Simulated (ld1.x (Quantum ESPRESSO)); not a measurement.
# Building the TM potential for lutetium (BLYP, scalar-relativistic).

ld1.x (Quantum ESPRESSO) 7.5 input, shortened:

```
&input
   title='Lu', zed=71., rel=1, dft='BLYP', iswitch=3,
   config='[Xe] 4f14 5d0 6s0 6p0'
 /
 &inputp
   pseudotype=2, tm=.true., lloc=-1, rcloc=1.15,
   nlcc=.false.
 /
4
6S  1  0   0.00   0.00  2.60  2.60  0.0
6P  2  1   0.00   0.00  2.70  2.70  0.0
5D  3  2   0.00   0.00  2.55  2.55  0.0
4F  4  3  14.00   0.00  0.85  0.85  0.0
 &test
   configts(1)='4f14 5d0 6s0 6p0'
 /
```

Q: Does the generator finish with these settings?

A: No. ld1.x (Quantum ESPRESSO) 7.5 stopped with "run_pseudo: Errors in PS-KS equation": the pseudo-atom solver did not find the valence states with the expected number of nodes, which is the usual sign of a ghost state.

The run behind this lasted 1.1 s of wall time on one thread (processor not recorded).
